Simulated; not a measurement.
Program: an electronic-structure code. Geometries: PBE0-D4/def2-TZVP. ΔE: electronic, gas phase. CBS: MP2 limit from def2 TZ/QZ plus the TZ coupled-cluster correction, frozen cores. Functionals use def2-TZVPP. For Ge, Se outer-core shells are correlated without core-valence functions, which leaves a few kJ/mol of doubt a bond. Scalar relativity is left out up to krypton. One conformer a species, not always the lowest.

Consider the substitution at a C–Ge bond: `[CH3][GeH2][CH]=[Se]` + `CBO` → `CBOC=[Se]` + `[CH3][GeH3]`.

CCSD(T)/CBS gives +48.3 kJ/mol.

(1) Another level gave +53.0 kJ/mol. Which?
A. PBE0-D4/def2-TZVPP
B. MP2/def2-TZVPP
C. B2PLYP/def2-TZVPP
D. r2SCAN/def2-TZVPP

Largest T1 diagnostic among the species: 0.017.

Answers

(1) B. MP2/def2-TZVPP 53.0, r2SCAN 28.2, PBE0-D4 33.3, B2PLYP 38.6 kJ/mol.

From PBE to PBE0 (25 % exact exchange), in def2-TZVPP and without D4, ΔE moves by +3.8 kJ/mol. In def2-TZVPP, CCSD(T) changes the Hartree–Fock value by +15.6 kJ/mol (the triples alone add −0.8 kJ/mol) and MP2 changes it by +19.6 kJ/mol.

CCSD(T)/CBS has its own doubt, a few kJ/mol and more with outer-core shells, so smaller differences from it don't rank the levels.

Wall times of runs on species here (8 to 10 atoms): PBE0-D4/def2-TZVPP single point (4 runs), 1.2 to 4.1 s each; CCSD(T)/def2-TZVPP single point (4 runs), 17 s to 4.6 min each. They ran on 2 to 4 threads of Arm Neoverse V1 or Intel Xeon Platinum 8175M (where recorded). Some hosts were shared, and the program was a development build.
